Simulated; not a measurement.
Species: Am V. Configuration: [Rn] 5f5. Method: scalar-relativistic Kohn-Sham, BLYP, spin-polarised, spherical densities, point nucleus; open shells are filled with parallel spins first (spin-orbit coupling, left out, can overturn this in heavy ions); computed with a radial shooting solver on a logarithmic mesh with Libxc functionals.

Unscreened Slater integrals over Kohn-Sham orbitals (eV). They are taken over the spin-up orbitals. Empty in this configuration: 6d.

| integral | value |
|---|---|
| F0(5f,5f) | 20.938 |
| F2(5f,5f) | 10.516 |
| F4(5f,5f) | 6.8890 |
| F6(5f,5f) | 5.0636 |
| F0(5f,6p) | 16.906 |
| F2(5f,6p) | 7.6350 |
| G2(5f,6p) | 4.9819 |
| G4(5f,6p) | 3.7200 |
| F0(5f,6s) | 19.199 |
| G3(5f,6s) | 6.1222 |
| F0(5f,5d) | 24.239 |
| F2(5f,5d) | 11.621 |
| F4(5f,5d) | 7.5145 |
| G1(5f,5d) | 13.849 |
| G3(5f,5d) | 8.5742 |
| G5(5f,5d) | 6.1254 |
| F0(5f,6d) | 13.228 |
| F2(5f,6d) | 4.6952 |
| F4(5f,6d) | 2.5614 |
| G1(5f,6d) | 2.5087 |
| G3(5f,6d) | 1.9924 |
| G5(5f,6d) | 1.5363 |
| F0(6p,6p) | 15.049 |
| F2(6p,6p) | 8.2770 |
| F0(6p,6s) | 16.324 |
| G1(6p,6s) | 10.208 |
| F0(6p,5d) | 18.259 |
| F2(6p,5d) | 6.2243 |
| G1(6p,5d) | 1.8224 |
| G3(6p,5d) | 1.7578 |
| F0(6p,6d) | 12.418 |
| F2(6p,6d) | 6.1715 |
| G1(6p,6d) | 6.8328 |
| G3(6p,6d) | 4.3381 |
| F0(6s,6s) | 18.184 |
| F0(6s,5d) | 21.326 |
| G2(6s,5d) | 3.7266 |
| F0(6s,6d) | 12.986 |
| G2(6s,6d) | 3.4852 |
| F0(5d,5d) | 29.792 |
| F2(5d,5d) | 15.795 |
| F4(5d,5d) | 10.776 |
| F0(5d,6d) | 13.847 |
| F2(5d,6d) | 3.3524 |
| F4(5d,6d) | 1.4821 |
| G0(5d,6d) | 0.61549 |
| G2(5d,6d) | 0.80803 |
| G4(5d,6d) | 0.69693 |
| F0(6d,6d) | 10.968 |
| F2(6d,6d) | 5.9730 |
| F4(6d,6d) | 4.0509 |

Derived for the open shells (J is the average intra-shell exchange parameter used in DFT+U). 5f: F4/F2 = 0.655, F6/F2 = 0.482, J = (286 F2 + 195 F4 + 250 F6)/6435 = 0.8729 eV.

Time and hardware: the run behind this took 0.38 s of wall time on one thread (processor not recorded).
